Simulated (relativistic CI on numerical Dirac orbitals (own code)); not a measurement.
Level scheme of Mt32+

Calculated at this level of theory: Dirac-Coulomb-Breit CI, separate exchange-only KLI orbitals for each configuration, model QED, unscaled Slater integrals (own radial code, finite nucleus).

CI space (outside the closed core [Kr] 4d10 4f14): 5s2 5p6 5d9, 5s2 5p6 5d8 5f, 5s2 5p5 5d10, 5s2 5p6 5d8 6s, 5s2 5p6 5d8 5g, 5s2 5p5 5d9 5f, 5s 5p6 5d10, 5s2 5p6 5d7 5f 6s, 5s2 5p6 5d8 6p, 5s2 5p5 5d9 5g, 5s 5p6 5d9 5f, 5s2 5p6 5d7 6s 6p, 5s2 5p6 5d8 6d, 5s2 5p5 5d9 6s, 5s2 5p6 5d7 6s2, 5s2 5p6 5d6 5f 6s2, 5s2 5p6 5d6 5g 6s2, 5s2 5p5 5d7 5f 6s2. Double excitations out of closed p, d and f shells are left out; levels of such configurations are missing from the list, as are those of other unlisted configurations, and high levels can miss mixing partners.

The lowest level is 5s2 5p6 5d9 2D_5/2, with 100 % of that term; Hund's rules for 5s2 5p6 5d9 give 2D with J = 5/2, in agreement.

| No. | Configuration | Term | J | E (cm⁻¹) | % | Lifetime (s) | jj configuration (%) |
| --- | --- | --- | --- | --- | --- | --- | --- |
| 1 | 5s2 5p6 5d9 | 2D | 5/2 | 0 | 100 |  | 5d5/2^5 (100) |
| 2 | 5s2 5p6 5d9 | 2D | 3/2 | 253095 | 100 | 3.84e-06 | 5d3/2^3 5d5/2^6 (100) |
| 3 | 5s2 5p5 5d10 | 2P° | 3/2 | 1487436 | 38 | 2.15e-10 | 5d5/2^4 5f5/2 (56) |
| 4 | 5d8(3F) 5f | 4F° | 5/2 | 1496280 | 27 | 1.32e-09 | 5d5/2^4 5f5/2 (99) |
| 5 | 5d8(3F) 5f | 4F° | 7/2 | 1507339 | 44 | 7.74e-07 | 5d5/2^4 5f5/2 (92) |
| 6 | 5d8(3F) 5f | 2I° | 13/2 | 1523614 | 43 |  | 5d5/2^4 5f5/2 (99) |
| 7 | 5s2 5p5 5d10 | 2P° | 3/2 | 1527151 | 34 | 5.08e-11 | 5d5/2^4 5f5/2 (40) |
| 8 | 5d8(3F) 5f | 4G° | 9/2 | 1527787 | 36 | 2.20e-04 | 5d5/2^4 5f5/2 (93) |
| 9 | 5d8(1D) 5f | 2F° | 5/2 | 1528532 | 37 | 6.61e-10 | 5d5/2^4 5f5/2 (91) |
| 10 | 5d8(3F) 5f | 4H° | 11/2 | 1536755 | 39 | 8.09e-03 | 5d5/2^4 5f5/2 (95) |
| 11 | 5d8(1D) 5f | 2G° | 7/2 | 1549385 | 32 | 1.91e-09 | 5d5/2^4 5f5/2 (91) |
| 12 | 5d8(1D) 5f | 2D° | 3/2 | 1552598 | 50 | 8.37e-10 | 5d5/2^4 5f5/2 (94) |
| 13 | 5d8(1D) 5f | 2H° | 9/2 | 1565169 | 38 | 3.34e-04 | 5d5/2^4 5f5/2 (94) |
| 14 | 5d8(3F) 5f | 4I° | 15/2 | 1569641 | 84 | 7.98e-04 | 5d5/2^4 5f7/2 (100) |
| 15 | 5d8(3P) 5f | 4D° | 1/2 | 1569937 | 44 | 6.29e-09 | 5d5/2^4 5f5/2 (84) |
| 16 | 5d8(3F) 5f | 2P° | 1/2 | 1575127 | 52 | 5.60e-10 | 5d5/2^4 5f7/2 (84) |
| 17 | 5d8(3F) 5f | 2G° | 9/2 | 1576859 | 54 | 1.09e-05 | 5d5/2^4 5f7/2 (91) |
| 18 | 5d8(3F) 5f | 4H° | 13/2 | 1583265 | 69 | 6.17e-04 | 5d5/2^4 5f7/2 (99) |
| 19 | 5d8(3F) 5f | 2F° | 7/2 | 1597285 | 47 | 1.92e-09 | 5d5/2^4 5f7/2 (92) |
| 20 | 5d8(1D) 5f | 2H° | 11/2 | 1600737 | 47 | 2.18e-04 | 5d5/2^4 5f7/2 (95) |
| 21 | 5d8(1S) 5f | 2F° | 5/2 | 1607307 | 45 | 8.14e-09 | 5d5/2^4 5f5/2 (76) |
| 22 | 5d8(1D) 5f | 2G° | 9/2 | 1623928 | 45 | 1.31e-04 | 5d5/2^4 5f7/2 (96) |
| 23 | 5d8(3F) 5f | 4G° | 11/2 | 1637801 | 49 | 1.55e-04 | 5d5/2^4 5f7/2 (99) |
| 24 | 5d8(1D) 5f | 2D° | 5/2 | 1643135 | 40 | 3.43e-09 | 5d5/2^4 5f7/2 (74) |
| 25 | 5d8(1D) 5f | 2P° | 3/2 | 1648367 | 41 | 4.25e-11 | 5d5/2^4 5f7/2 (87) |
| 26 | 5d8(1G) 5f | 2D° | 3/2 | 1656181 | 29 | 3.55e-12 | 5d5/2^4 5f7/2 (61) |
| 27 | 5d8(3F) 5f | 4G° | 7/2 | 1673800 | 30 | 2.80e-12 | 5d5/2^4 5f7/2 (59) |
| 28 | 5d8(3F) 5f | 4F° | 5/2 | 1677767 | 24 | 2.49e-12 | 5d5/2^4 5f7/2 (62) |
| 29 | 5d8(1S) 5f | 2F° | 7/2 | 1681982 | 46 | 5.54e-11 | 5d5/2^4 5f7/2 (96) |
| 30 | 5d8(3P) 5f | 4F° | 3/2 | 1736128 | 77 | 1.69e-08 | 5d3/2^3 5d5/2^5 5f5/2 (97) |
| 31 | 5d8(3F) 5f | 4D° | 1/2 | 1753317 | 46 | 4.00e-09 | 5d3/2^3 5d5/2^5 5f5/2 (96) |
| 32 | 5d8(3P) 5f | 4F° | 5/2 | 1756660 | 37 | 1.73e-10 | 5d3/2^3 5d5/2^5 5f5/2 (92) |
| 33 | 5d8(3F) 6s | 4F | 9/2 | 1757495 | 86 | 1.53e-07 | 5d5/2^4 6s (99) |
| 34 | 5d8(3F) 5f | 4I° | 11/2 | 1767695 | 62 | 3.12e-06 | 5d3/2^3 5d5/2^5 5f5/2 (98) |
| 35 | 5d8(3F) 5f | 4D° | 3/2 | 1768790 | 37 | 3.11e-10 | 5d3/2^3 5d5/2^5 5f5/2 (94) |
| 36 | 5d8(3F) 5f | 4H° | 9/2 | 1770926 | 46 | 3.11e-06 | 5d3/2^3 5d5/2^5 5f5/2 (96) |
| 37 | 5d8(3F) 5f | 4H° | 7/2 | 1774597 | 34 | 1.57e-10 | 5d3/2^3 5d5/2^5 5f5/2 (96) |
| 38 | 5d8(3F) 6s | 2F | 7/2 | 1775696 | 59 | 1.20e-08 | 5d5/2^4 6s (99) |
| 39 | 5d8(1D) 6s | 2D | 5/2 | 1784064 | 47 | 3.43e-08 | 5d5/2^4 6s (100) |
| 40 | 5d8(1G) 5f | 2K° | 13/2 | 1784152 | 78 | 1.14e-05 | 5d3/2^3 5d5/2^5 5f5/2 (98) |
| 41 | 5d8(3P) 5f | 2G° | 9/2 | 1792775 | 33 | 5.59e-06 | 5d3/2^3 5d5/2^5 5f5/2 (95) |
| 42 | 5d8(1D) 6s | 2D | 3/2 | 1793018 | 50 | 1.44e-08 | 5d5/2^4 6s (100) |
| 43 | 5d8(1G) 5f | 2D° | 5/2 | 1795546 | 40 | 3.65e-09 | 5d3/2^3 5d5/2^5 5f5/2 (94) |
| 44 | 5d8(3P) 5f | 4D° | 1/2 | 1800348 | 58 | 3.15e-10 | 5d3/2^3 5d5/2^5 5f5/2 (78) |
| 45 | 5d8(1G) 5f | 2F° | 7/2 | 1806736 | 47 | 1.35e-10 | 5d3/2^3 5d5/2^5 5f5/2 (87) |
| 46 | 5d8(3P) 5f | 4F° | 9/2 | 1813520 | 45 | 4.58e-06 | 5d3/2^3 5d5/2^5 5f7/2 (94) |
| 47 | 5d8(3P) 5f | 4D° | 3/2 | 1822953 | 54 | 1.46e-10 | 5d3/2^3 5d5/2^5 5f5/2 (81) |
| 48 | 5d8(3F) 5f | 4I° | 13/2 | 1823928 | 54 | 2.84e-06 | 5d3/2^3 5d5/2^5 5f7/2 (98) |
| 49 | 5d8(1G) 5f | 2P° | 1/2 | 1824401 | 37 | 1.08e-10 | 5d3/2^3 5d5/2^5 5f7/2 (84) |
| 50 | 5d8(3F) 5f | 2G° | 7/2 | 1827420 | 32 | 8.70e-10 | 5d3/2^3 5d5/2^5 5f7/2 (84) |
| 51 | 5d8(3P) 5f | 2D° | 5/2 | 1827852 | 26 | 8.08e-11 | 5d3/2^3 5d5/2^5 5f5/2 (69) |
| 52 | 5d8(3F) 5f | 4H° | 11/2 | 1831292 | 48 | 4.10e-06 | 5d3/2^3 5d5/2^5 5f7/2 (66) |
| 53 | 5d8(1G) 5f | 2D° | 3/2 | 1832132 | 33 | 3.20e-10 | 5d3/2^3 5d5/2^5 5f7/2 (91) |
| 54 | 5d8(3P) 5f | 4G° | 7/2 | 1838756 | 45 | 2.76e-10 | 5d3/2^3 5d5/2^5 5f5/2 (85) |
| 55 | 5d8(1S) 6s | 2S | 1/2 | 1839612 | 51 | 1.88e-08 | 5d5/2^4 6s (99) |
| 56 | 5d8(1G) 5f | 2I° | 11/2 | 1840846 | 47 | 5.17e-06 | 5d3/2^3 5d5/2^5 5f5/2 (66) |
| 57 | 5d8(3P) 5f | 4D° | 5/2 | 1841043 | 43 | 3.62e-10 | 5d3/2^3 5d5/2^5 5f7/2 (77) |
| 58 | 5d8(1G) 5f | 2K° | 15/2 | 1842766 | 84 | 1.04e-05 | 5d3/2^3 5d5/2^5 5f7/2 (100) |
| 59 | 5d8(1G) 5f | 2H° | 9/2 | 1843920 | 41 | 5.60e-06 | 5d3/2^3 5d5/2^5 5f5/2 (73) |
| 60 | 5d8(1G) 5f | 2G° | 7/2 | 1851573 | 36 | 1.61e-09 | 5d3/2^3 5d5/2^5 5f7/2 (91) |
| 61 | 5d8(3P) 5f | 2F° | 5/2 | 1856283 | 58 | 3.05e-10 | 5d3/2^3 5d5/2^5 5f7/2 (92) |
| 62 | 5d8(3P) 5f | 4G° | 11/2 | 1858068 | 39 | 4.57e-06 | 5d3/2^3 5d5/2^5 5f7/2 (99) |
| 63 | 5d8(3F) 5f | 2H° | 9/2 | 1864463 | 42 | 3.81e-06 | 5d3/2^3 5d5/2^5 5f7/2 (75) |
| 64 | 5d8(3P) 5f | 2D° | 3/2 | 1883232 | 58 | 4.11e-10 | 5d3/2^3 5d5/2^5 5f7/2 (85) |
| 65 | 5d8(3P) 5f | 4G° | 9/2 | 1889638 | 52 | 2.92e-06 | 5d3/2^3 5d5/2^5 5f7/2 (98) |
| 66 | 5d8(3P) 5f | 4D° | 7/2 | 1892971 | 49 | 2.18e-07 | 5d3/2^3 5d5/2^5 5f7/2 (98) |
| 67 | 5d8(1G) 5f | 2I° | 13/2 | 1894028 | 87 | 8.45e-06 | 5d3/2^3 5d5/2^5 5f7/2 (98) |
| 68 | 5d8(3P) 5f | 2D° | 5/2 | 1901834 | 54 | 1.58e-10 | 5d3/2^3 5d5/2^5 5f7/2 (91) |
| 69 | 5d8(1G) 5f | 2G° | 9/2 | 1903008 | 62 | 2.74e-06 | 5d3/2^3 5d5/2^5 5f7/2 (98) |
| 70 | 5d8(1G) 5f | 2H° | 11/2 | 1903415 | 71 | 7.99e-06 | 5d3/2^3 5d5/2^5 5f7/2 (98) |

Energies count from the lowest computed level; ° marks odd parity; lifetimes are radiative, by E1, M1, E2, M2, E3 decay to levels of this space only; some are left blank where a channel outside the calculation adds to the decay or the decay crosses a small, uncertain gap. Percentages are summed over parent terms; the parents shown are those of the largest component, closed shells are left out there. Filled j subshells are mostly left out of the jj labels.

The mean weight of the leading LS term, summed over parents, in these 70 levels is 49 %, and that of the leading jj configuration (from the same eigenvectors) 89 %, so jj coupling describes them better and the LS labels are nominal.

At this charge energies of transitions that change n are usually good to better than 1 %, and those within a shell (Δn = 0) to a few per cent.

LS names give the leading component of a level, which can be under half, so a name can repeat, a term be missing and a line seem to break the LS rules.

Timing: the run behind this took 4.6 s (wall time) on one thread of Arm Neoverse N1. The host was shared with other jobs.
